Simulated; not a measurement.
C2H4S, SMILES `C[C]S` (charge 0, multiplicity 1).

Cartesian coordinates (Å):
SMILES: C[C]S
```xyz
7

C     -0.7251     0.0293    -0.0020
C      0.4992    -0.7377     0.3080
S      1.8662    -0.4549    -0.5263
H     -1.0597     0.5245     0.9157
H     -0.6445     0.7731    -0.8097
H     -1.5239    -0.6810    -0.2401
H      1.5878     0.5467    -1.4548
```
Charge 0, multiplicity 1.

Problem. Give the natural occupations of the active orbitals, the CASSCF energy and the corrected energy for frozen-core SC-NEVPT2@CASSCF(6e,6o)/cc-pVTZ // B3LYP-D3(BJ)/def2-TZVP run with an electronic-structure code.

Solution. 
The natural occupations comes out as 1.98, 1.97, 1.95, 0.05, 0.03, 0.02 and the CASSCF energy is -475.6060 Ha. The corrected energy comes out as -476.0348 Ha.
